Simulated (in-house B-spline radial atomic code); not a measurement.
Configurations of the francium ion Fr⁵⁺, with energies counted from [Xe] 4f14 5d10 6s2 6p2. Computed with a B-spline radial code for spherical atoms: Dirac-Hartree-Fock, average of configuration, Fermi nucleus of rms radius 5.6951 fm. Energies include first-order Breit, QED and recoil terms.

Occupations are held fixed; configurations that lie above the ionisation limit could autoionise.

| configuration | E - E(ref) (eV) | highest orbital | its <r> (bohr) |
| --- | --- | --- | --- |
| [Xe] 4f14 5d10 6s1 6p3 | 19.05 | 6p3/2 | 2.017 |
| [Xe] 4f14 5d10 5f1 6s2 6p1 | 21.665 | 5f7/2 | 1.787 |
| [Xe] 4f14 5d10 6s2 6p1 6g1 | 49.613 | 6g7/2 | 7.095 |
| [Xe] 4f14 5d10 6s1 6p2 8d1 | 66.364 | 8d5/2 | 7.297 |
| [Xe] 4f14 5d9 6s2 6p2 9s1 | 104.13 | 9s1/2 | 7.869 |
| [Xe] 4f14 5d9 6s2 6p2 9g1 | 113.64 | 9g7/2 | 18.05 |
| [Kr] 4d9 4f14 5s2 5p6 5d10 6s2 6p2 7g1 | 637.74 | 7g7/2 | 10.2 |
| [Kr] 4d9 4f14 5s2 5p6 5d10 6s2 6p2 8g1 | 640.14 | 8g7/2 | 13.88 |

Order these further configurations by energy, lowest first.
A. [Xe] 4f14 5d10 6s1 6p2 10d1
B. [Xe] 4f14 5d10 6s2 6p1 9f1
C. [Xe] 4f14 5d9 6s2 6p2 8f1
D. [Xe] 4f14 5d10 6s1 6p2 10g1
E. [Xe] 4f14 5d9 5f1 6s2 6p2

B (54.81 eV), A (73.786 eV), E (75.327 eV), D (77.378 eV), C (108.15 eV).

How far above the reference does [Xe] 4f13 5d10 6s2 6p2 9d1 lie?

306.28 eV; its least bound orbital is 9d5/2 with <r> = 10.24 bohr.

How far above the reference does [Xe] 4f14 5d10 6s2 6p1 7s1 lie?

24.894 eV; its least bound orbital is 7s1/2 with <r> = 3.279 bohr.

How far above the reference does [Xe] 4f14 5d10 6s2 6p1 8g1 lie?

55.669 eV; its least bound orbital is 8g7/2 with <r> = 13.97 bohr.

Time and hardware: 17 timed runs behind this needed 1.7 to 5.8 s of wall time each (median 2.9 s), on one thread (processor not recorded).
